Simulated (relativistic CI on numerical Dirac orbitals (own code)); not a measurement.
## Electric-dipole transitions in Hs IV

Calculated at this level of theory: Dirac-Coulomb-Breit CI, orbitals from a KLI potential per configuration, model QED (radiative potential, 1s self-energy scaled to tabulated hydrogen-like ionisation energies), valence Slater integrals scaled by 0.85, P86 correlation energy added to each configuration (own radial code, finite nucleus).

Configuration list (outside the closed core [Rn] 5f14): 6d⁴7s, 6d⁵, 6d³7s², 6d⁴7p, 6d²7s²7p, 6d³7s7p, 6d⁴7d, 6d³7s6f, 6d⁴7f, 6d⁴8s, 6d²7s²6f, 6d³7s8s, 6d⁴6f, 6d⁴8p, 6d³7s7d, 6d³7s8p, 6d²7s²7f, 6d³7p7d, 6d⁴9s, 6d³7s9s, 6d⁴8d, 6d³7s8d, 6d⁴9p, 6d³7s7f, 6d²7s7p7d, 6d³7s9p, 6d²7s7p², 6d7s²7p², 6d²7p³, 6d7s7p³, 6d²7p²7d, 6d7s6f7p², 6d³7p², 6d²6f7p². Double excitations out of closed p, d and f shells are left out; levels of such configurations are missing from the list, as are those of other unlisted configurations, and high levels can miss mixing partners.

```csv
λ vac (nm),Lower,Upper,A (s⁻¹),gf,Branching (%)
93.714,6d⁴7s ⁶D7/2 [7],6d⁴7p ⁴F°7/2 [222],8.74e+08,9.20e-01,18.2
95.295,6d⁴7s ⁴H11/2 [34],6d⁴7p ²H°9/2 [319],2.12e+09,2.89e+00,57.1
96.186,6d⁴7s ⁶D7/2 [7],6d⁴7p ⁴G°9/2 [211],1.99e+09,2.76e+00,53.9
96.232,6d⁵ ²I13/2 [40],6d⁴7p ²H°11/2 [328],2.34e+09,3.91e+00,42.8
96.672,6d⁴7s ⁶D3/2 [3],6d⁴7p ⁴D°5/2 [178],1.89e+09,1.59e+00,48.8
97.322,6d⁴7s ⁶D5/2 [5],6d³7s7p ⁶D°3/2 [193],2.09e+09,1.19e+00,84.4
97.409,6d⁴7s ⁶D7/2 [7],6d³7s7p ⁶F°5/2 [203],2.56e+09,2.18e+00,70.1
97.452,6d⁴7s ⁴H13/2 [33],6d³7s7p ⁴G°11/2 [306],2.02e+09,3.44e+00,62.0
97.672,6d⁴7s ⁶D5/2 [5],6d⁴7p ⁶D°7/2 [191],2.24e+09,2.56e+00,62.1
98.110,6d⁴7s ⁶D7/2 [7],6d⁴7p ⁴G°9/2 [202],1.13e+09,1.62e+00,54.6
98.308,6d⁵ ²D5/2 [16],6d⁴7p ²D°5/2 [235],2.40e+09,2.08e+00,66.4
98.320,6d⁴7s ⁶D1/2 [1],6d⁴7p ²P°3/2 [154],1.32e+09,7.64e-01,41.6
99.218,6d⁴7s ⁴H11/2 [27],6d⁴7p ⁴H°11/2 [274],2.20e+09,3.90e+00,52.8
99.388,6d⁴7s ⁴H11/2 [27],6d⁴7p ⁴I°13/2 [273],1.17e+09,2.42e+00,43.0
99.779,6d⁴7s ⁶D9/2 [9],6d⁴7p ⁴G°11/2 [201],2.88e+09,5.15e+00,81.9
99.932,6d⁴7s ⁴H11/2 [27],6d⁴7p ²H°9/2 [269],1.66e+09,2.48e+00,43.3
100.47,6d⁴7s ⁴H13/2 [33],6d⁴7p ²I°13/2 [291],3.02e+09,6.40e+00,70.9
100.51,6d⁵ ⁴G11/2 [14],6d⁴7p ⁴F°9/2 [221],1.96e+09,2.97e+00,51.8
100.81,6d⁴7s ⁴H7/2 [13],6d⁴7p ⁴F°7/2 [219],2.68e+09,3.27e+00,49.4
100.87,6d⁴7s ⁶D9/2 [20],6d⁴7p ⁶F°11/2 [242],1.80e+09,3.30e+00,67.3
101.05,6d⁵ ⁶S5/2 [2],6d⁴7p ²P°3/2 [154],9.74e+08,5.96e-01,30.8
101.49,6d³7s² ⁴F3/2 [12],6d⁴7p ²D°3/2 [210],1.99e+09,1.23e+00,57.2
101.66,6d⁴7s ⁶D1/2 [1],6d³7s7p ⁶F°3/2 [146],8.26e+08,5.12e-01,47.2
102.30,6d⁴7s ⁴H13/2 [33],6d⁴7p ⁴I°15/2 [281],1.96e+09,4.93e+00,73.2
104.14,6d⁴7s ⁴H11/2 [34],6d⁴7p ⁴I°13/2 [273],1.24e+09,2.81e+00,45.6
104.85,6d⁴7s ²I13/2 [69],6d⁴7p ²K°15/2 [367],2.24e+09,5.92e+00,96.5
115.42,6d⁴7s ⁶D9/2 [9],6d³7s7p ⁴F°9/2 [159],1.25e+09,2.50e+00,79.1
116.54,6d⁴7s ⁶D1/2 [1],6d³7s7p ⁶F°1/2 [119],1.75e+09,7.12e-01,90.1
120.30,6d⁵ ⁶S5/2 [2],6d⁴7p ⁴D°7/2 [120],6.49e+08,1.13e+00,53.9
121.34,6d⁵ ⁴G11/2 [14],6d⁴7p ²H°11/2 [163],7.86e+08,2.08e+00,48.8
```

Terms are leading LS components. Brackets give the number of a level in order of energy, since labels repeat. The list gives strong lines, with weight on those to low levels, without lines whose two gauges differ by over a factor of 2.5, among the lowest 400 of 9493 levels, so that lines to higher ones, which can be the strongest, are missing, and without lines across small gaps between configurations, and without 5 lines that miss the measured interval by over 3.5 %, start from a term whose rates miss tabulated ones by over 60 %, have gauges far apart or, lacking measured levels, span too small a gap for the errors found; lines with a level outside our table were not tested and can miss by more. Levels whose partners in the same complex of configurations lie outside the list can be far off, and so can their lines. Rates are taken at the computed energies, electric ones in the length gauge.

For a near-neutral ion this model can misplace configurations by up to about 10,000 cm⁻¹ (more where the count of f electrons changes) and terms by 10 to 25 % of their spread. Rates follow the energies as ν³ (E1, M1) or ν⁵ (E2), so they and the lifetimes can be off by large factors. The fine structure of a lone outer electron comes out too small, for d and f at times inverted, and misplaced configurations move strength between like terms.

LS names give the leading component of a level, which can be under half, so a name can repeat, a term be missing and a line seem to break the LS rules.

Timing: the run behind this needed 22 s of wall time on one thread of Intel Xeon Platinum 8259CL (Skylake/Cascade Lake). The host was shared, so the time is rough.
